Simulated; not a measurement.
Bk73+, configuration [Ar] 3d6.

All-electron calculation, scalar-relativistic Kohn-Sham, r2SCAN, spin-polarised, spherical densities, finite nucleus; open shells are filled with parallel spins first (spin-orbit coupling, left out, can overturn this in heavy ions); meta-GGA in the generalised Kohn-Sham scheme; Fermi nuclear charge, rms radius 5.82 fm (estimated from 0.836 A^(1/3) + 0.57 fm). Program: a radial shooting solver on a logarithmic mesh with Libxc functionals.

Energy parts (eV):
| part | energy |
|---|---|
| total | -715234.82 |
| kinetic | 887382.37 |
| electron-nucleus | -1678804.63 |
| Hartree | 84530.12 |
| exchange-correlation | -8342.68 |

Orbitals (lengths in bohr, moments of r in powers of bohr):
orbital  occ.  eigenvalue (eV)  <1/r>      <r^2>
1s up       1        -137843.0  135.3  0.0002246
1s down     1        -137843.0  135.3  0.0002246
2s up       1        -30793.32  32.08   0.003304
2s down     1        -30760.07  32.11   0.003298
2p up       3        -26116.95  25.97   0.003032
2p down     3        -26088.00  26.00   0.003025
3s up       1        -11559.51  12.22    0.01991
3s down     1        -11519.46  12.18    0.01997
3p up       3        -10239.31  10.53    0.02127
3p down     3        -10200.50  10.50    0.02135
3d up       5        -9293.216  9.696    0.01727
3d down     1        -9242.652  9.678    0.01736
4s up       0        -5876.539  6.164    0.07307
4s down     0        -5855.916  6.149    0.07339
4p up       0        -5364.847  5.505    0.08006
4p down     0        -5344.891  5.490    0.08048

The highest occupied level is 3d down at -9242.7 eV. For comparison, the ionisation energy in NIST's Atomic Spectra Database is 9240 eV (theoretical). In exact Kohn-Sham theory the highest level is minus the ionisation energy, but local and semilocal functionals leave it too shallow, through self-interaction and a potential that decays too fast; potentials with the right tail come closer. Spin moment in Bohr magnetons: 4. The density falls to 0.001 e/bohr^3 at r = 0.46 bohr. The electron density at the nucleus is 1.046e+07 e/bohr^3 (large components only). The spin density at the nucleus is -321 e/bohr^3 (1s -38, 2s -1414, 3s 1132).

Time and hardware: the calculation behind this needed 0.16 s of wall time on one thread (processor not recorded).
